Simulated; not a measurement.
Dispersion coefficients C6 (hartree bohr^6) between ground-configuration atoms and ions, from the Casimir-Polder integral (3/pi) of alpha_A(iw) alpha_B(iw). All-electron calculation, non-relativistic Kohn-Sham, exchange-only LDA, spin-polarised, spherical densities, point nucleus; open shells are filled with parallel spins first (spin-orbit coupling, left out, can overturn this in heavy ions). Program: a radial shooting solver on a logarithmic mesh with Libxc functionals. Response by self-consistent Sternheimer equations with the Hartree and adiabatic exchange-only LDA kernel. For heavy and open-shell atoms this level of theory can miss by tens of per cent.

| C6 | Ta | No+ | Se+ |
|---|---|---|---|
| Ta | 1616 |  |  |
| No+ | 1272 | 1015 |  |
| Se+ | 340.0 | 259.3 | 94.20 |

Static polarisabilities (bohr^3): Ta ([Xe] 4f14 5d3 6s2) 121.1, No+ ([Rn] 5f14 7s1) 106.2, Se+ ([Ar] 3d10 4s2 4p3) 15.00. The combination rule 2 Ca Cb / ((alpha_b/alpha_a) Ca + (alpha_a/alpha_b) Cb) gives 235.9 for Se+-No+, against 259.3 from the integral.

Time and hardware: 3 timed runs behind this needed 0.94 to 2.6 s of wall time each, on one thread (processor not recorded).
